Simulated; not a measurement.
`F/C=[CH]/[GeH3]` + `FCCCl` → `FC[CH](Cl)[GeH3]` + `C=CF`  (formal exchange of groups at a Ge–C bond)

Calculated with an electronic-structure code (gas phase, PBE0-D4/def2-TZVP geometries, no zero-point term in ΔE). CBS: MP2 limit from def2 TZ/QZ plus the TZ coupled-cluster correction, frozen cores. This one scheme is used for every species. DFT in def2-TZVPP. B3LYP here is the variant with VWN-RPA as its local correlation; programs differ in this. For Ge outer-core shells are correlated without core-valence functions, which leaves a few kJ/mol of doubt a bond. Scalar relativity is left out up to krypton. Each species was taken in one conformer, which may not be the lowest.

`F/C=[CH]/[GeH3]`:

Cartesian coordinates in Å:
```
F 0.276 -2.688 -0.610
C 0.327 -1.479 -0.040
C -0.242 -0.415 -0.575
Ge -0.141 1.310 0.287
H 0.884 -1.505 0.892
H -0.771 -0.534 -1.516
H 0.561 2.324 -0.632
H -1.552 1.831 0.603
H 0.658 1.155 1.591
```

`FCCCl`:

```xyz
8

F     1.804   -0.034    0.229
C     0.546    0.530    0.142
C    -0.452   -0.567   -0.135
Cl   -2.076    0.141   -0.248
H     0.551    1.266   -0.666
H     0.324    1.031    1.087
H    -0.461   -1.301    0.670
H    -0.236   -1.065   -1.079
```

`FC[CH](Cl)[GeH3]`:

Cartesian coordinates in Å:
```
F 1.801 1.080 -1.540
C 0.781 0.239 -1.148
C 0.403 0.473 0.285
Cl 1.745 0.035 1.382
Ge -1.196 -0.563 0.820
H 1.113 -0.791 -1.306
H -0.084 0.446 -1.790
H 0.211 1.536 0.445
H -2.384 -0.154 -0.071
H -0.892 -2.056 0.636
H -1.497 -0.246 2.287
```

`C=CF`:

```xyz
6

C     0.364   -0.596    0.063
C    -0.353    0.494   -0.110
F    -0.215    1.571    0.668
H     1.103   -0.669    0.850
H     0.211   -1.439   -0.596
H    -1.109    0.639   -0.874
```

```json
{"level": "PBE-D4", "ΔE (kJ/mol)": "12.9", "difference from CCSD(T)/CBS": "-0.2"}
{"level": "r2SCAN-D4", "ΔE (kJ/mol)": "14.5", "difference from CCSD(T)/CBS": "1.4"}
{"level": "PBE0-D4", "ΔE (kJ/mol)": "15.4", "difference from CCSD(T)/CBS": "2.3"}
{"level": "B3LYP-D4", "ΔE (kJ/mol)": "13.8", "difference from CCSD(T)/CBS": "0.7"}
{"level": "ωB97X-V", "ΔE (kJ/mol)": "15.7", "difference from CCSD(T)/CBS": "2.6"}
{"level": "ωB97M-V", "ΔE (kJ/mol)": "13.9", "difference from CCSD(T)/CBS": "0.8"}
{"level": "B2PLYP", "ΔE (kJ/mol)": "17.8", "difference from CCSD(T)/CBS": "4.7"}
{"level": "PBE", "ΔE (kJ/mol)": "16.2", "difference from CCSD(T)/CBS": "3.1"}
{"level": "r2SCAN", "ΔE (kJ/mol)": "15.3", "difference from CCSD(T)/CBS": "2.2"}
{"level": "PBE0", "ΔE (kJ/mol)": "18.3", "difference from CCSD(T)/CBS": "5.2"}
{"level": "B3LYP", "ΔE (kJ/mol)": "19.2", "difference from CCSD(T)/CBS": "6.1"}
{"level": "HF/def2-TZVPP", "ΔE (kJ/mol)": "26.8", "difference from CCSD(T)/CBS": "13.7"}
{"level": "MP2/def2-TZVPP", "ΔE (kJ/mol)": "14.8", "difference from CCSD(T)/CBS": "1.7"}
{"level": "SCS-MP2/def2-TZVPP", "ΔE (kJ/mol)": "17.2", "difference from CCSD(T)/CBS": "4.1"}
{"level": "CCSD/def2-TZVPP", "ΔE (kJ/mol)": "16.8", "difference from CCSD(T)/CBS": "3.7"}
{"level": "CCSD(T)/def2-TZVPP", "ΔE (kJ/mol)": "15.4", "difference from CCSD(T)/CBS": "2.3"}
{"level": "HF/def2-QZVPP", "ΔE (kJ/mol)": "26.8", "difference from CCSD(T)/CBS": "13.7"}
{"level": "MP2/def2-QZVPP", "ΔE (kJ/mol)": "13.5", "difference from CCSD(T)/CBS": "0.4"}
{"level": "SCS-MP2/def2-QZVPP", "ΔE (kJ/mol)": "16.1", "difference from CCSD(T)/CBS": "3.0"}
{"level": "HF/CBS(def2)", "ΔE (kJ/mol)": "26.8", "difference from CCSD(T)/CBS": "13.7"}
{"level": "MP2/CBS(def2)", "ΔE (kJ/mol)": "12.5", "difference from CCSD(T)/CBS": "-0.6"}
{"level": "CCSD/CBS(def2)", "ΔE (kJ/mol)": "14.5", "difference from CCSD(T)/CBS": "1.4"}
{"level": "CCSD(T)/CBS", "ΔE (kJ/mol)": "13.1", "difference from CCSD(T)/CBS": "0"}
```

Largest T1 diagnostic among the species: 0.012.

In def2-TZVPP, CCSD(T) changes the Hartree–Fock value by −11.4 kJ/mol (the triples alone add −1.4 kJ/mol) and MP2 changes it by −12.0 kJ/mol. The D4 term adds −5.3 kJ/mol with B3LYP and −2.9 kJ/mol with PBE0; it sums over pairs of atoms, weighted by their polarisabilities, and B3LYP, whose exchange is more repulsive, gets the larger term.

CCSD(T)/CBS has its own doubt, a few kJ/mol and more with outer-core shells, so smaller differences from it don't rank the levels.

Wall times of runs on species here (6 to 11 atoms): PBE-D4/def2-TZVPP single point (4 runs), 1.1 to 4.8 s each on 2 to 4 threads; B3LYP-D4/def2-TZVPP single point (4 runs), 1.4 to 11 s each on 2 to 4 threads; B97M-V/def2-TZVPP single point, 3.7 s on 2 threads; CCSD(T)/def2-TZVPP single point (4 runs), 2.2 to 70 s each on 2 to 4 threads, plus one NVIDIA H100 GPU for 2 of the runs; CCSD(T)/def2-QZVPP single point, 8 s on one NVIDIA H100 GPU, with 2 threads; PBE0-D4/def2-TZVP vibrational analysis, 30 s on 2 threads. They ran on AMD EPYC 7R13 or Arm Neoverse V2 (where recorded). Some hosts and some GPUs were shared, and the program was a development build.
